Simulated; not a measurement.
Values are calculated unless marked as measured or tabulated.
Ca V, 16 electrons, occupied as [He] 2s2 2p5.5 3s2 3p4 4s0.5 (fractional occupations, a model configuration). Code: a radial shooting solver on a logarithmic mesh with Libxc functionals. Model: non-relativistic Kohn-Sham, PBE, spin-polarised, spherical densities, point nucleus; open shells are filled with parallel spins first.

Unscreened Slater integrals over Kohn-Sham orbitals (eV). They are taken over the spin-up orbitals.

F0(4s,4s): 9.6891
F0(4s,3p): 12.085
G1(4s,3p): 1.1043
F0(4s,3s): 12.157
G0(4s,3s): 0.80329
F0(4s,2p): 13.542
G1(4s,2p): 0.49995
F0(3p,3p): 21.967
F2(3p,3p): 11.184
F0(3p,3s): 22.399
G1(3p,3s): 14.993
F0(3p,2p): 29.580
F2(3p,2p): 6.0025
G0(3p,2p): 2.4002
G2(3p,2p): 2.4916
F0(3s,3s): 22.872
F0(3s,2p): 30.231
G1(3s,2p): 2.5679
F0(2p,2p): 76.980
F2(2p,2p): 36.108

Derived for the open shells (J is the average intra-shell exchange parameter used in DFT+U). 2p: J = F2/5 = 7.222 eV. 3p: J = F2/5 = 2.237 eV; in LS coupling 1D lies 6 F2/25 = 2.684 eV above 3P.

The calculation behind this needed 0.15 s on one thread (processor not recorded).
